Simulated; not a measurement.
System: C$_{4}$H$_{10}$N, charge 0, multiplicity 2. It need not be the lowest isomer of its formula. SMILES: C(C)[N]CC
Structure (B3LYP-D3(BJ)/def2-TZVP minimum search):
```
N
C 1 1.4357
H 2 1.1029 1 109.43
H 2 1.1029 3 104.98 1 -117.36
C 1 1.4357 2 113.18 3 -57.27
H 5 1.1029 1 109.43 2 -57.27
H 5 1.1029 6 104.98 1 -117.36
C 5 1.5210 6 110.35 7 -118.89
H 8 1.0907 5 110.48 6 -62.54
H 8 1.0907 9 107.92 5 120.88
H 8 1.0917 9 108.48 10 117.34
C 2 1.5210 3 110.35 4 -118.89
H 12 1.0907 2 110.48 3 -62.54
H 12 1.0907 13 107.92 2 120.88
H 12 1.0917 13 108.48 14 117.34
```
Charge 0, spin multiplicity 2.

Computed values are from the program. Correlated levels leave the core frozen unless marked. Open shells are spin-unrestricted. Spin-orbit coupling is left out. Non-relativistic. CBS marks a two-point X^-3 extrapolation of the correlation energy; Hartree-Fock from the larger set.

Task: What is the atomisation energy De at CCSD(T)/CBS(cc-pVTZ,cc-pVQZ)?

Result: 5682.3 kJ/mol.

Task: What is the T1 diagnostic at CCSD/cc-pVQZ?

Result: 0.013.

Task: What is the total energy at CCSD(T)/CBS(cc-pVTZ,cc-pVQZ)?

Result: -212.8517 Eh.

Task: What is the dipole moment at CCSD(T)/aug-cc-pVDZ?

Result: 1.56 D.
